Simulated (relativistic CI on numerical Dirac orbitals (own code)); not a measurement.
Inner-shell lines of Rh³⁸⁺

Calculated at this level of theory: Dirac-Coulomb-Breit CI, KLI orbitals optimised for each configuration, model QED (radiative potential, 1s self-energy scaled to tabulated hydrogen-like ionisation energies), valence Slater integrals scaled by 0.85 (own radial code, finite nucleus).

Configurations in the expansion: 1s2 2s2 2p3, 1s 2s2 2p4, 1s 2s2 2p3 3p, 1s2 2s 2p4, 1s 2s 2p5, 1s 2s 2p4 3p. Levels of other configurations are missing.

The table holds the strongest lines. The upper levels have an inner-shell vacancy. Auger decay, open to those above the ionisation limit, is not computed, and radiative decays to configurations outside the model are missing too. Absolute energies can be off by a few tenths of a per cent, and at this charge the scaling can make term splittings too narrow, so close lines can change order. LS names give the leading component, which can be well under half, for lower levels too. Brackets number the levels in order of energy.

```
 E (eV)                   Upper                    Lower   A (s⁻¹)  gA (s⁻¹)
20307.3  1s 2s 2p5 4P°_5/2 [21]    1s2 2s 2p4 4P_3/2 [9]  9.81e+14  5.88e+15
20318.2  1s 2s2 2p4 4P_5/2 [14]  1s2 2s2 2p3 4S°_3/2 [2]  1.13e+15  6.78e+15
20318.4  1s 2s2 2p4 2D_5/2 [18]  1s2 2s2 2p3 2P°_3/2 [6]  1.48e+15  8.87e+15
20332.2  1s 2s2 2p4 2P_3/2 [15]  1s2 2s2 2p3 2D°_5/2 [3]  1.70e+15  6.81e+15
20361.0  1s 2s 2p5 2P°_3/2 [25]   1s2 2s 2p4 2D_5/2 [10]  1.40e+15  5.59e+15
20448.8  1s 2s 2p5 4P°_3/2 [22]    1s2 2s 2p4 2S_1/2 [7]  1.37e+15  5.49e+15
20456.4  1s 2s2 2p4 4P_5/2 [14]  1s2 2s2 2p3 2P°_3/2 [1]  8.97e+14  5.38e+15
20462.6  1s 2s 2p5 4P°_5/2 [21]    1s2 2s 2p4 4P_5/2 [5]  2.42e+15  1.45e+16
20474.4  1s 2s 2p5 2P°_1/2 [24]    1s2 2s 2p4 2P_3/2 [8]  4.18e+15  8.37e+15
20479.2  1s 2s2 2p4 2D_3/2 [20]  1s2 2s2 2p3 2P°_1/2 [4]  1.45e+15  5.80e+15
20481.7  1s 2s2 2p4 2D_5/2 [18]  1s2 2s2 2p3 2D°_5/2 [3]  2.32e+15  1.39e+16
20484.4  1s 2s2 2p4 4P_3/2 [17]  1s2 2s2 2p3 4S°_3/2 [2]  2.11e+15  8.43e+15
20484.9  1s 2s2 2p4 2P_3/2 [15]  1s2 2s2 2p3 2P°_3/2 [1]  4.16e+15  1.66e+16
20486.2  1s 2s 2p5 2P°_3/2 [27]   1s2 2s 2p4 2D_5/2 [10]  3.45e+15  1.38e+16
20488.7  1s 2s 2p5 4P°_1/2 [26]    1s2 2s 2p4 4P_3/2 [9]  4.12e+15  8.23e+15
20491.8  1s 2s 2p5 2P°_3/2 [25]    1s2 2s 2p4 2P_3/2 [8]  1.58e+15  6.33e+15
20494.7  1s 2s 2p5 4P°_3/2 [22]    1s2 2s 2p4 4P_5/2 [5]  2.82e+15  1.13e+16
20500.4  1s 2s2 2p4 2S_1/2 [23]  1s2 2s2 2p3 2P°_3/2 [6]  4.85e+15  9.69e+15
20502.4  1s 2s2 2p4 2D_3/2 [20]  1s2 2s2 2p3 2D°_5/2 [3]  3.19e+15  1.28e+16
20505.0  1s 2s2 2p4 2P_1/2 [19]  1s2 2s2 2p3 4S°_3/2 [2]  3.44e+15  6.88e+15
```

The run behind this took 0.37 s on one thread (processor not recorded).
